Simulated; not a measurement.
Reactions of `C[SiH2][GaH2]`.

Calculated with an electronic-structure code (gas phase, PBE0-D4/def2-TZVP geometries, no zero-point term in ΔE). CCSD(T)/CBS is the MP2 limit (def2-TZVPP, def2-QZVPP) plus CCSD(T) − MP2 in def2-TZVPP, frozen cores. This one scheme is used for every species. Double bonds are as drawn, so ΔE can hold a change between cis and trans. Functionals use def2-TZVPP. Elements past krypton have def2 core potentials. For As, Ga, Se, Te outer-core shells are correlated without core-valence functions, which leaves a few kJ/mol of doubt a bond. Scalar relativity is left out up to krypton. Each species was taken in one conformer, which may not be the lowest.

```csv
reaction,ωB97X-V (kJ/mol),PBE0-D4 (kJ/mol),r2SCAN-D4 (kJ/mol),HF/CBS(def2) (kJ/mol),CCSD(T)/CBS(def2) (kJ/mol)
`C[SiH2][GaH2]` + `CSS` → `C[SiH2]SSC` + `[GaH3]`,-52,-48,-51,-52,-52
`C[SiH2][GaH2]` + silanol → `[SiH3][O][GaH2]` + `C[SiH3]`,-78,-62,-74,-97,-76
`C[SiH2][GaH2]` + arsine → `C[SiH2][AsH2]` + `[GaH3]`,-17,-14,-16,-20,-16
`C[SiH2][GaH2]` + `OB(O)[TeH]` → `C[SiH2][Te]B(O)O` + `[GaH3]`,-57,-53,-53,-62,-58
`C[SiH2][GaH2]` + `BSC#C` → `C#CSB[SiH2]C` + `[GaH3]`,20,22,22,33,22
`C[SiH2][GaH2]` + `B[SeH]` → `B[Se][SiH2]C` + `[GaH3]`,-47,-42,-45,-53,-48
`C[SiH2][GaH2]` + dimethylamine → `C[N](C)[GaH2]` + `C[SiH3]`,-44,-35,-46,-41,-51
`C[SiH2][GaH2]` + H₂ → `[SiH3][GaH2]` + CH₄,-34,-32,-31,-54,-31
`C[SiH2][GaH2]` + `B/C=C/O` → `B/C=C\O[SiH2][GaH2]` + CH₄,-61,-53,-59,-73,-63
`C[SiH2][GaH2]` + `C=CS` → `C/C=C/S` + `[SiH3][GaH2]`,24,24,26,22,27
```

Largest T1 diagnostic: 0.015, for `C[N](C)[GaH2]`.

Wall times of runs on species here (2 to 14 atoms): PBE0-D4/def2-TZVPP single point (24 runs), 0.05 to 8.5 s each on 2 to 4 threads, plus one NVIDIA H100 GPU for 3 of the runs; PBE0-D4/def2-TZVP vibrational analysis (21 runs), 0.15 s to 4.9 min each on 2 to 4 threads, plus one NVIDIA H100 GPU for 2 of the runs. They ran on various AMD EPYC, Arm Neoverse and Intel Xeon processors (where recorded). Some hosts and some GPUs were shared, and the program was a development build.
